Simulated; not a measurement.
Intended: C₅H₇ (SMILES [CH]1CC12CC2), doublet, at a GFN2-xTB geometry, CCSD/STO-3G.

The program was given this input:
Input:
```yaml
crystal:
  periodic: [false, false, false]
  atoms:
    - {symbol: C, position_ang: [-0.00592064, 0.06255727, 0.04919876]}
    - {symbol: C, position_ang: [0.05276925, 0.74146840, 1.29776337]}
    - {symbol: C, position_ang: [-0.04143606, -0.73565075, 1.32173897]}
    - {symbol: C, position_ang: [0.71684363, 0.01914460, -1.25871358]}
    - {symbol: C, position_ang: [-0.78709602, 0.06699964, -1.21998696]}
    - {symbol: H, position_ang: [0.71989492, 1.44391333, 1.74538562]}
    - {symbol: H, position_ang: [-0.98300469, -1.19090749, 1.60534724]}
    - {symbol: H, position_ang: [0.81949464, -1.32985821, 1.61492175]}
    - {symbol: H, position_ang: [1.19255360, -0.91053662, -1.53692256]}
    - {symbol: H, position_ang: [1.25302117, 0.90112219, -1.57731201]}
    - {symbol: H, position_ang: [-1.33584518, -0.82610055, -1.48128458]}
    - {symbol: H, position_ang: [-1.27707539, 0.98525249, -1.51013864]}
basis:
  gaussian:
    orbitals: STO-3G
magnetization: {spin_polarized: true, initial_magnetization: 1}
correlation: {method: ccsd}
scf: {max_iter: 200}
```

It wrote (shortened):

```
Error: invalid value for `basis.gaussian`: such a run doesn't read scf.max_iter; remove what it names
```

Task: Diagnose this run.

Result: A plane-wave key was typed in a Gaussian-basis run. The program stops before any SCF cycle: `Error: invalid value for 'basis.gaussian': such a run doesn't read scf.max_iter; remove what it names`. Mend: drop it.
```diff
 correlation: {method: ccsd}
-scf: {max_iter: 200}
```
The mended run converges to -191.26484 Eh.
